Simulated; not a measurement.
Values are calculated unless marked as measured or tabulated.
Ac0.1+, 88.9 electrons, occupied as [Rn] 6d1 7s(up 1, down 0.9) (fractional occupations, a model configuration).

Level of theory: scalar-relativistic Kohn-Sham, r2SCAN, spin-polarised, spherical densities, finite nucleus; open shells are filled with parallel spins first (spin-orbit coupling, left out, can overturn this in heavy ions); meta-GGA in the generalised Kohn-Sham scheme; Fermi nuclear charge, rms radius 5.6697 fm (a radial shooting solver on a logarithmic mesh with Libxc functionals).

Energy parts (eV):
part                       energy
total                  -699183.70
kinetic                 810814.00
electron-nucleus      -1759985.21
Hartree                 262101.30
exchange-correlation    -12113.80

Orbitals (lengths in bohr, moments of r in powers of bohr; r(max) is where P^2 peaks; r(90%) holds 90 % of the orbital's charge):
1s up: occ. 1; eigenvalue (eV) -107114.4; r(90%) 0.0265; <r> 0.01433; <1/r> 115.7; r(max) 0.008616
1s down: occ. 1; eigenvalue (eV) -107114.4; r(90%) 0.0265; <r> 0.01433; <1/r> 115.7; r(max) 0.008616
2s up: occ. 1; eigenvalue (eV) -19810.43; r(90%) 0.0939; <r> 0.06020; <1/r> 27.27; r(max) 0.05078
2s down: occ. 1; eigenvalue (eV) -19810.41; r(90%) 0.0939; <r> 0.06020; <1/r> 27.27; r(max) 0.05078
2p up: occ. 3; eigenvalue (eV) -16641.69; r(90%) 0.0909; <r> 0.05562; <1/r> 23.16; r(max) 0.04302
2p down: occ. 3; eigenvalue (eV) -16641.68; r(90%) 0.0909; <r> 0.05562; <1/r> 23.16; r(max) 0.04302
3s up: occ. 1; eigenvalue (eV) -4954.782; r(90%) 0.228; <r> 0.1552; <1/r> 10.09; r(max) 0.1434
3s down: occ. 1; eigenvalue (eV) -4954.780; r(90%) 0.228; <r> 0.1552; <1/r> 10.09; r(max) 0.1434
3p up: occ. 3; eigenvalue (eV) -4063.926; r(90%) 0.237; <r> 0.1587; <1/r> 8.917; r(max) 0.1454
3p down: occ. 3; eigenvalue (eV) -4063.922; r(90%) 0.237; <r> 0.1587; <1/r> 8.917; r(max) 0.1454
3d up: occ. 5; eigenvalue (eV) -3247.596; r(90%) 0.223; <r> 0.1443; <1/r> 8.295; r(max) 0.1188
3d down: occ. 5; eigenvalue (eV) -3247.586; r(90%) 0.223; <r> 0.1443; <1/r> 8.295; r(max) 0.1188
4s up: occ. 1; eigenvalue (eV) -1239.976; r(90%) 0.483; <r> 0.3376; <1/r> 4.379; r(max) 0.3203
4s down: occ. 1; eigenvalue (eV) -1239.966; r(90%) 0.483; <r> 0.3376; <1/r> 4.379; r(max) 0.3203
4p up: occ. 3; eigenvalue (eV) -947.4676; r(90%) 0.523; <r> 0.3621; <1/r> 3.888; r(max) 0.3406
4p down: occ. 3; eigenvalue (eV) -947.4594; r(90%) 0.523; <r> 0.3621; <1/r> 3.888; r(max) 0.3406
4d up: occ. 5; eigenvalue (eV) -637.3999; r(90%) 0.558; <r> 0.3772; <1/r> 3.508; r(max) 0.3444
4d down: occ. 5; eigenvalue (eV) -637.3889; r(90%) 0.558; <r> 0.3772; <1/r> 3.508; r(max) 0.3444
4f up: occ. 7; eigenvalue (eV) -304.3891; r(90%) 0.590; <r> 0.3789; <1/r> 3.152; r(max) 0.3027
4f down: occ. 7; eigenvalue (eV) -304.3757; r(90%) 0.590; <r> 0.3789; <1/r> 3.152; r(max) 0.3027
5s up: occ. 1; eigenvalue (eV) -267.4610; r(90%) 1.01; <r> 0.7161; <1/r> 1.934; r(max) 0.6751
5s down: occ. 1; eigenvalue (eV) -267.4140; r(90%) 1.01; <r> 0.7161; <1/r> 1.934; r(max) 0.6751
5p up: occ. 3; eigenvalue (eV) -179.3465; r(90%) 1.15; <r> 0.8053; <1/r> 1.675; r(max) 0.7485
5p down: occ. 3; eigenvalue (eV) -179.3027; r(90%) 1.15; <r> 0.8054; <1/r> 1.675; r(max) 0.7485
5d up: occ. 5; eigenvalue (eV) -82.3539; r(90%) 1.41; <r> 0.9609; <1/r> 1.372; r(max) 0.8559
5d down: occ. 5; eigenvalue (eV) -82.3197; r(90%) 1.41; <r> 0.9609; <1/r> 1.371; r(max) 0.8559
6s up: occ. 1; eigenvalue (eV) -42.1775; r(90%) 2.30; <r> 1.613; <1/r> 0.8121; r(max) 1.470
6s down: occ. 1; eigenvalue (eV) -42.0764; r(90%) 2.29; <r> 1.607; <1/r> 0.8154; r(max) 1.468
6p up: occ. 3; eigenvalue (eV) -21.5191; r(90%) 2.88; <r> 1.987; <1/r> 0.6478; r(max) 1.754
6p down: occ. 3; eigenvalue (eV) -21.1509; r(90%) 2.84; <r> 1.969; <1/r> 0.6545; r(max) 1.746
6d up: occ. 1; eigenvalue (eV) -2.9317; r(90%) 5.42; <r> 3.465; <1/r> 0.3729; r(max) 2.638
6d down: occ. 0; eigenvalue (eV) -2.1891; r(90%) 5.68; <r> 3.564; <1/r> 0.3670; r(max) 2.606
7s up: occ. 1; eigenvalue (eV) -4.6995; r(90%) 6.18; <r> 4.270; <1/r> 0.2937; r(max) 3.749
7s down: occ. 0.9; eigenvalue (eV) -4.1378; r(90%) 6.52; <r> 4.470; <1/r> 0.2791; r(max) 3.874

The highest occupied level is 6d up at -2.932 eV. Summed over all electrons, <r^2> = 108.9 bohr^2, which gives a Langevin (diamagnetic) susceptibility term of -86.2 x 10^-6 cm^3/mol. The electron density at the nucleus is 5.308e+06 e/bohr^3 (large components only). The spin density at the nucleus is 16.94 e/bohr^3 (1s 0.17, 2s -0.35, 3s 0.02, 4s 0.46, 5s -0.26, 6s -9.12, 7s 26.02). Spin moment in Bohr magnetons: 1.1.

The calculation behind this took 0.52 s (wall time) on one thread (processor not recorded).
